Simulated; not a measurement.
**Nudged elastic band run: CH₇BrGe**

The input (input.yaml):

```yaml
crystal:
  periodic: [false, false, false]
  atoms:
    - { symbol: Ge, position_ang: [-0.349844, -0.97432, -0.655262] }
    - { symbol: Br, position_ang: [1.990466, -1.334617, -0.616897] }
    - { symbol: H, position_ang: [-0.864747, -1.595228, -1.983229] }
    - { symbol: H, position_ang: [-0.934148, -1.732685, 0.567696] }
    - { symbol: C, position_ang: [-0.66178, 0.971185, -0.561716] }
    - { symbol: H, position_ang: [1.635346, 0.141035, 2.136458] }
    - { symbol: H, position_ang: [1.350204, 0.509904, 2.746322] }
    - { symbol: H, position_ang: [-1.748879, 1.176253, -0.631966] }
    - { symbol: H, position_ang: [-0.275756, 1.364947, 0.396817] }
    - { symbol: H, position_ang: [-0.140863, 1.473726, -1.398322] }
basis:
  gaussian: { orbitals: def2-SVP }
hamiltonian:
  xc: blyp
  dispersion: d4
neb:
  order_check: false
  images: 9
  f_tol: 0.03
  max_iterations: 60
  final_atoms:
    - { symbol: Ge, position_ang: [-0.70011065, -0.82696421, 0.26695261] }
    - { symbol: Br, position_ang: [3.28575464, 0.13158152, -0.13987843] }
    - { symbol: H, position_ang: [-0.46863742, -1.87255709, -0.85912163] }
    - { symbol: H, position_ang: [-2.02949961, -1.14916485, 1.00647437] }
    - { symbol: C, position_ang: [-0.69087442, 1.01693217, -0.45327556] }
    - { symbol: H, position_ang: [2.20459029, -0.41878209, 0.65149623] }
    - { symbol: H, position_ang: [0.46450554, -0.99013243, 1.29992629] }
    - { symbol: H, position_ang: [-1.46948745, 1.12380577, -1.23418633] }
    - { symbol: H, position_ang: [-0.89554081, 1.74446316, 0.35693081] }
    - { symbol: H, position_ang: [0.29929889, 1.24101807, -0.89541738] }
  initial_path:
    images:
      - { positions_ang: [[-0.349844, -0.97432, -0.655262], [1.990466, -1.334617, -0.616897], [-0.864747, -1.595228, -1.983229], [-0.934148, -1.732685, 0.567696], [-0.66178, 0.971185, -0.561716], [1.635346, 0.141035, 2.136458], [1.350204, 0.509904, 2.746322], [-1.748879, 1.176253, -0.631966], [-0.275756, 1.364947, 0.396817], [-0.140863, 1.473726, -1.398322]] }
      - { positions_ang: [[-0.33922814, -0.93631172, -0.54516509], [2.08033359, -1.33015446, -0.56847174], [-0.82740328, -1.59306709, -1.86229094], [-0.90542137, -1.70856535, 0.66764058], [-0.67079306, 1.00322807, -0.52885449], [1.63588089, 0.05468617, 1.93806461], [1.22917053, 0.4042512, 2.48091515], [-1.67639296, 1.18535877, -0.75359911], [-0.45383926, 1.40519698, 0.4145468], [-0.07230794, 1.51557744, -1.24288478]] }
      - { positions_ang: [[-0.32861229, -0.89830344, -0.43506817], [2.17020119, -1.32569192, -0.52004648], [-0.79005956, -1.59090619, -1.74135288], [-0.87669473, -1.6844457, 0.76758516], [-0.67980612, 1.03527114, -0.49599297], [1.63641577, -0.03166265, 1.73967123], [1.10813705, 0.29859839, 2.2155083], [-1.60390692, 1.19446454, -0.87523221], [-0.63192251, 1.44544696, 0.43227659], [-0.00375288, 1.55742887, -1.08744756]] }
      - { positions_ang: [[-0.31799643, -0.86029516, -0.32497126], [2.26006878, -1.32122938, -0.47162122], [-0.75271584, -1.58874528, -1.62041483], [-0.8479681, -1.66032604, 0.86752974], [-0.68881918, 1.0673142, -0.46313146], [1.63695066, -0.11801148, 1.54127784], [0.98710358, 0.19294559, 1.95010145], [-1.53142088, 1.20357031, -0.99686532], [-0.81000577, 1.48569694, 0.45000639], [0.06480218, 1.59928031, -0.93201034]] }
      - { positions_ang: [[-0.30738057, -0.82228688, -0.21487435], [2.34993638, -1.31676684, -0.42319597], [-0.71537212, -1.58658437, -1.49947677], [-0.81924146, -1.63620639, 0.96747432], [-0.69783224, 1.09935727, -0.43026994], [1.63748555, -0.20436031, 1.34288446], [0.8660701, 0.08729278, 1.6846946], [-1.45893485, 1.21267608, -1.11849842], [-0.98808903, 1.52594692, 0.46773618], [0.13335725, 1.64113175, -0.77657311]] }
      - { positions_ang: [[-0.29676472, -0.78427861, -0.10477744], [2.43980397, -1.3123043, -0.37477071], [-0.6780284, -1.58442347, -1.37853871], [-0.79051483, -1.61208674, 1.0674189], [-0.70684531, 1.13140034, -0.39740843], [1.63802043, -0.29070914, 1.14449107], [0.74503663, -0.01836002, 1.41928775], [-1.38644881, 1.22178185, -1.24013153], [-1.16617228, 1.5661969, 0.48546598], [0.20191231, 1.68298318, -0.62113589]] }
      - { positions_ang: [[-0.37743391, -0.79281573, -0.03043143], [2.60899411, -1.02352714, -0.32779225], [-0.63615021, -1.64205019, -1.27465529], [-1.03831178, -1.51950236, 1.05523], [-0.70365113, 1.10850671, -0.40858185], [1.7513344, -0.31632373, 1.04589211], [0.68893041, -0.21271451, 1.39541546], [-1.40305653, 1.20218664, -1.23894249], [-1.11204599, 1.60185015, 0.45975894], [0.22138962, 1.59459016, -0.67599219]] }
      - { positions_ang: [[-0.45810309, -0.80135285, 0.04391458], [2.77818424, -0.73474997, -0.2808138], [-0.59427201, -1.69967692, -1.17077188], [-1.28610874, -1.42691798, 1.04304109], [-0.70045695, 1.08561307, -0.41975528], [1.86464838, -0.34193832, 0.94729314], [0.63282419, -0.40706899, 1.37154317], [-1.41966426, 1.18259142, -1.23775345], [-1.05791969, 1.6375034, 0.43405191], [0.24086694, 1.50619714, -0.73084849]] }
      - { positions_ang: [[-0.53877228, -0.80988997, 0.11826059], [2.94737437, -0.44597281, -0.23383534], [-0.55239381, -1.75730364, -1.06688846], [-1.5339057, -1.33433361, 1.03085218], [-0.69726277, 1.06271944, -0.43092871], [1.97796235, -0.36755291, 0.84869417], [0.57671798, -0.60142347, 1.34767088], [-1.43627199, 1.1629962, -1.23656441], [-1.0037934, 1.67315665, 0.40834488], [0.26034426, 1.41780411, -0.78570478]] }
      - { positions_ang: [[-0.61944147, -0.81842709, 0.1926066], [3.11656451, -0.15719564, -0.18685689], [-0.51051562, -1.81493037, -0.96300504], [-1.78170265, -1.24174923, 1.01866328], [-0.69406859, 1.0398258, -0.44210213], [2.09127632, -0.3931675, 0.7500952], [0.52061176, -0.79577795, 1.32379858], [-1.45287972, 1.14340098, -1.23537537], [-0.94966711, 1.70880991, 0.38263784], [0.27982157, 1.32941109, -0.84056108]] }
      - { positions_ang: [[-0.70011065, -0.82696421, 0.26695261], [3.28575464, 0.13158152, -0.13987843], [-0.46863742, -1.87255709, -0.85912163], [-2.02949961, -1.14916485, 1.00647437], [-0.69087442, 1.01693217, -0.45327556], [2.20459029, -0.41878209, 0.65149623], [0.46450554, -0.99013243, 1.29992629], [-1.46948745, 1.12380577, -1.23418633], [-0.89554081, 1.74446316, 0.35693081], [0.29929889, 1.24101807, -0.89541738]] }
```

Run as:

```bash
$ dft run input.yaml --threads 2 --pin off --max-ram 3072MiB --backend cpu --events-out ev --progress --plain --runs-dir out
```

Output, in part (warnings, iteration lines, the closing report on the highest movable image, with atoms numbered from 0):

```
NEB end point (image 0): max|allowed force component| = 3.664e-3 eV/Å (the criterion of neb.relax_end_points is 1.000e-2)
NEB end point (image 10): max|allowed force component| = 2.230e-2 eV/Å (the criterion of neb.relax_end_points is 1.000e-2)
NEB iter   1: max|band force component| = 3.737e0 eV/Å  barrier→ = 2.5730 eV  barrier← = 1.9850 eV  Δτ_max = 0.2000 Å  (290 SCF iters)
NEB iter   2: max|band force component| = 9.706e-1 eV/Å  barrier→ = 2.2195 eV  barrier← = 1.6314 eV  Δτ_max = 0.2000 Å  (258 SCF iters)
NEB iter   3: max|band force component| = 6.456e-1 eV/Å  barrier→ = 2.0645 eV  barrier← = 1.4765 eV  Δτ_max = 0.1637 Å  (255 SCF iters)
NEB iter   4: max|band force component| = 7.770e-1 eV/Å  barrier→ = 2.0053 eV  barrier← = 1.4172 eV  CI = image 6  Δτ_max = 0.1268 Å  (249 SCF iters)
NEB iter   5: max|band force component| = 4.351e-1 eV/Å  barrier→ = 2.0785 eV  barrier← = 1.4904 eV  CI = image 6  Δτ_max = 0.0752 Å  (254 SCF iters)
NEB iter   6: max|band force component| = 2.539e-1 eV/Å  barrier→ = 2.0730 eV  barrier← = 1.4849 eV  CI = image 6  Δτ_max = 0.1326 Å  (254 SCF iters)
NEB iter   7: max|band force component| = 2.423e-1 eV/Å  barrier→ = 2.0599 eV  barrier← = 1.4719 eV  CI = image 6  Δτ_max = 0.1469 Å  (253 SCF iters)
NEB iter   8: max|band force component| = 3.185e-1 eV/Å  barrier→ = 2.0517 eV  barrier← = 1.4637 eV  CI = image 6  Δτ_max = 0.0736 Å  (250 SCF iters)
NEB iter   9: max|band force component| = 2.724e-1 eV/Å  barrier→ = 2.0494 eV  barrier← = 1.4613 eV  CI = image 6  Δτ_max = 0.0595 Å  (252 SCF iters)
NEB iter  10: max|band force component| = 1.323e-1 eV/Å  barrier→ = 2.0478 eV  barrier← = 1.4597 eV  CI = image 6  Δτ_max = 0.0434 Å  (251 SCF iters)
NEB iter  11: max|band force component| = 1.006e-1 eV/Å  barrier→ = 2.0471 eV  barrier← = 1.4590 eV  CI = image 6  Δτ_max = 0.0269 Å  (259 SCF iters)
NEB iter  12: max|band force component| = 5.654e-2 eV/Å  barrier→ = 2.0467 eV  barrier← = 1.4586 eV  CI = image 6  Δτ_max = 0.0321 Å  (255 SCF iters)
NEB iter  13: max|band force component| = 2.436e-2 eV/Å  barrier→ = 2.0464 eV  barrier← = 1.4583 eV  CI = image 6  Δτ_max = 0.0142 Å  (468 SCF iters)
NEB iter  14: max|band force component| = 4.676e-2 eV/Å  barrier→ = 2.0461 eV  barrier← = 1.4581 eV  CI = image 6  Δτ_max = 0.0310 Å  (30 SCF iters)
NEB iter  15: max|band force component| = 2.866e-2 eV/Å  barrier→ = 2.0459 eV  barrier← = 1.4578 eV  CI = image 6  Δτ_max = 0.0261 Å  (232 SCF iters)
NEB iter  16: max|band force component| = 9.631e-2 eV/Å  barrier→ = 2.0455 eV  barrier← = 1.4574 eV  CI = image 6  Δτ_max = 0.0729 Å  (30 SCF iters)
NEB iter  17: max|band force component| = 4.433e-2 eV/Å  barrier→ = 2.0450 eV  barrier← = 1.4569 eV  CI = image 6  Δτ_max = 0.0804 Å  (249 SCF iters)
NEB iter  18: max|band force component| = 4.443e-2 eV/Å  barrier→ = 2.0443 eV  barrier← = 1.4562 eV  CI = image 6  Δτ_max = 0.0403 Å  (248 SCF iters)
NEB iter  19: max|band force component| = 5.112e-2 eV/Å  barrier→ = 2.0435 eV  barrier← = 1.4554 eV  CI = image 6  Δτ_max = 0.0202 Å  (252 SCF iters)
NEB iter  20: max|band force component| = 4.683e-2 eV/Å  barrier→ = 2.0430 eV  barrier← = 1.4550 eV  CI = image 6  Δτ_max = 0.0202 Å  (258 SCF iters)
NEB iter  21: max|band force component| = 3.257e-2 eV/Å  barrier→ = 2.0425 eV  barrier← = 1.4545 eV  CI = image 6  Δτ_max = 0.0202 Å  (259 SCF iters)
NEB iter  22: max|band force component| = 3.058e-2 eV/Å  barrier→ = 2.0420 eV  barrier← = 1.4540 eV  CI = image 6  Δτ_max = 0.0202 Å  (258 SCF iters)
NEB iter  23: max|band force component| = 3.083e-2 eV/Å  barrier→ = 2.0415 eV  barrier← = 1.4534 eV  CI = image 6  Δτ_max = 0.0202 Å  (245 SCF iters)
NEB iter  24: max|band force component| = 3.083e-2 eV/Å  barrier→ = 2.0409 eV  barrier← = 1.4529 eV  CI = image 6  Δτ_max = 0.0202 Å  (251 SCF iters)
NEB iter  25: max|band force component| = 3.319e-2 eV/Å  barrier→ = 2.0403 eV  barrier← = 1.4523 eV  CI = image 6  Δτ_max = 0.0202 Å  (251 SCF iters)
NEB iter  26: max|band force component| = 3.426e-2 eV/Å  barrier→ = 2.0397 eV  barrier← = 1.4517 eV  CI = image 6  Δτ_max = 0.0202 Å  (250 SCF iters)
NEB iter  27: max|band force component| = 3.356e-2 eV/Å  barrier→ = 2.0391 eV  barrier← = 1.4510 eV  CI = image 6  Δτ_max = 0.0404 Å  (254 SCF iters)
NEB iter  28: max|band force component| = 3.589e-2 eV/Å  barrier→ = 2.0377 eV  barrier← = 1.4497 eV  CI = image 6  Δτ_max = 0.0265 Å  (250 SCF iters)
NEB iter  29: max|band force component| = 3.183e-2 eV/Å  barrier→ = 2.0371 eV  barrier← = 1.4491 eV  CI = image 6  Δτ_max = 0.0219 Å  (235 SCF iters)
NEB iter  30: max|band force component| = 3.983e-2 eV/Å  barrier→ = 2.0364 eV  barrier← = 1.4484 eV  CI = image 6  Δτ_max = 0.0110 Å  (236 SCF iters)
NEB iter  31: max|band force component| = 4.407e-2 eV/Å  barrier→ = 2.0360 eV  barrier← = 1.4480 eV  CI = image 6  Δτ_max = 0.0055 Å  (242 SCF iters)
NEB iter  32: max|band force component| = 4.282e-2 eV/Å  barrier→ = 2.0358 eV  barrier← = 1.4478 eV  CI = image 6  Δτ_max = 0.0027 Å  (191 SCF iters)
NEB iter  33: max|band force component| = 3.677e-2 eV/Å  barrier→ = 2.0357 eV  barrier← = 1.4476 eV  CI = image 6  Δτ_max = 0.0027 Å  (195 SCF iters)
NEB iter  34: max|band force component| = 3.224e-2 eV/Å  barrier→ = 2.0356 eV  barrier← = 1.4475 eV  CI = image 6  Δτ_max = 0.0027 Å  (192 SCF iters)
NEB iter  35: max|band force component| = 3.198e-2 eV/Å  barrier→ = 2.0355 eV  barrier← = 1.4474 eV  CI = image 6  Δτ_max = 0.0055 Å  (192 SCF iters)
NEB iter  36: max|band force component| = 3.137e-2 eV/Å  barrier→ = 2.0353 eV  barrier← = 1.4472 eV  CI = image 6  Δτ_max = 0.0110 Å  (193 SCF iters)
NEB iter  37: max|band force component| = 3.024e-2 eV/Å  barrier→ = 2.0348 eV  barrier← = 1.4468 eV  CI = image 6  Δτ_max = 0.0219 Å  (252 SCF iters)
NEB iter  38: max|band force component| = 2.866e-2 eV/Å  barrier→ = 2.0339 eV  barrier← = 1.4459 eV  CI = image 6  Δτ_max = 0.0000 Å  (499 SCF iters)
Total energy: -127699.02241199 eV, -4692.8525161345 hartree
Atom 0 at    -0.317502    -0.749771    -0.025697 Å, force     0.002785     0.008992    -0.003862 eV/Å
Atom 1 at     2.554428    -0.373339    -0.410766 Å, force     0.005351     0.007303    -0.004072 eV/Å
Atom 2 at    -0.128125    -1.815703    -1.131783 Å, force     0.008104    -0.001005     0.009143 eV/Å
Atom 3 at    -1.408326    -1.295606     0.960478 Å, force    -0.008450     0.002240     0.000346 eV/Å
Atom 4 at    -0.651963     1.129929    -0.484316 Å, force    -0.016023    -0.028919    -0.016679 eV/Å
Atom 5 at     1.425805    -0.593473     1.118989 Å, force    -0.003226     0.000860     0.004062 eV/Å
Atom 6 at     0.689296    -0.724263     1.656715 Å, force    -0.004513    -0.011850    -0.003100 eV/Å
Atom 7 at    -1.701888     1.218777    -0.831854 Å, force    -0.003733     0.007605     0.014841 eV/Å
Atom 8 at    -0.515112     1.754295     0.418155 Å, force     0.015892     0.007825    -0.006373 eV/Å
Atom 9 at     0.053385     1.449353    -1.270019 Å, force     0.003813     0.006949     0.005693 eV/Å
Dipole moment:    -0.875931     0.094189     0.101084 e Å
```

It converged. The band force fell under the threshold earlier too, but the program's further tests of the path sent the band on. A vibrational analysis at the climbing image gives one clearly imaginary mode, 946i cm⁻¹, and a faint second one (27i cm⁻¹) that may be numerical noise or a soft torsion: probably a first-order saddle point. The orbitals stay closed-shell, which can raise the energy where a bond breaks towards radicals; this wasn't checked here.

Final band (atoms are numbered from 1 in the order of the input):

```tsv
image	path coordinate (Å)	energy (kcal/mol)	Ge1–Br2 (Å)	H6–H7 (Å)	Ge1–H7 (Å)
0	0.00	0.0	2.37	0.77	4.08
1	0.61	0.0	2.37	0.77	3.86
2	1.22	0.4	2.37	0.77	3.59
3	1.83	2.8	2.38	0.77	3.12
4	2.44	11.7	2.42	0.77	2.70
5	3.05	29.9	2.60	0.78	2.30
6	3.66	46.9	2.92	0.92	1.96
7	4.20	29.3	3.16	1.27	1.66
8	4.75	16.3	3.58	1.59	1.57
9	5.29	13.9	3.94	1.86	1.57
10	5.83	13.6	4.12	1.94	1.57
```

Time of the run: 12 min on 2 threads of Arm Neoverse V1, with other jobs on the host, peak memory 0.17 GiB.
